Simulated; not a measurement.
Species: Cf41+. Configuration: [Kr] 4d10 4f11.

Method: non-relativistic Kohn-Sham, LB94 model potential, spin-polarised, spherical densities, point nucleus; open shells are filled with parallel spins first (spin-orbit coupling, left out, can overturn this in heavy ions); relativity is left out, which matters for an element this heavy; computed with a radial shooting solver on a logarithmic mesh with Libxc functionals.

Energy parts (hartree):
kinetic: 28928.7246
electron-nucleus: -65253.4148
Hartree: 7839.2897
(The LB94 potential has no energy functional, so no total or exchange-correlation energy is given.)

Orbitals (lengths in bohr, moments of r in powers of bohr):
orbital  occ.  eigenvalue (hartree)  <1/r>       <r^4>
1s down     1             -4275.605  97.48   2.531e-07
1s up       1             -4275.605  97.48   2.531e-07
2s down     1             -798.1267  23.19  0.00003909
2s up       1             -798.1181  23.19  0.00003909
2p down     3             -776.0432  23.26  0.00002410
2p up       3             -776.0369  23.26  0.00002410
3s up       1             -246.1275  9.219    0.001210
3s down     1             -246.0571  9.224    0.001208
3p up       3             -235.1529  9.193    0.001040
3p down     3             -235.0960  9.197    0.001038
3d up       5             -214.6316  9.150   0.0006515
3d down     5             -214.6048  9.153   0.0006500
4s up       1             -101.3834  4.336     0.02020
4s down     1             -101.1905  4.331     0.02026
4p up       3             -96.16855  4.277     0.02009
4p down     3             -95.97286  4.272     0.02015
4d up       5             -86.47892  4.164     0.01912
4d down     5             -86.27690  4.160     0.01919
4f up       7             -73.23904  3.992     0.01529
4f down     4             -73.04054  3.992     0.01535

The highest occupied level is 4f down at -1987.5 eV. Spin moment in Bohr magnetons: 3. The spin density at the nucleus is -1.386 e/bohr^3 (1s 0.027, 2s 0.325, 3s -8.045, 4s 6.306). Summed over all electrons, <r^2> = 3.602 bohr^2, which gives a Langevin (diamagnetic) susceptibility term of -2.85 x 10^-6 cm^3/mol. The electron density at the nucleus is 6.801e+05 e/bohr^3. The density falls to 0.001 e/bohr^3 at r = 0.96 bohr. For comparison, the ionisation energy in NIST's Atomic Spectra Database is 1880 eV (theoretical). In exact Kohn-Sham theory the highest level is minus the ionisation energy, but local and semilocal functionals leave it too shallow, through self-interaction and a potential that decays too fast; potentials with the right tail come closer.

Run time: the calculation behind this took 0.21 s (wall time) on one thread (processor not recorded).
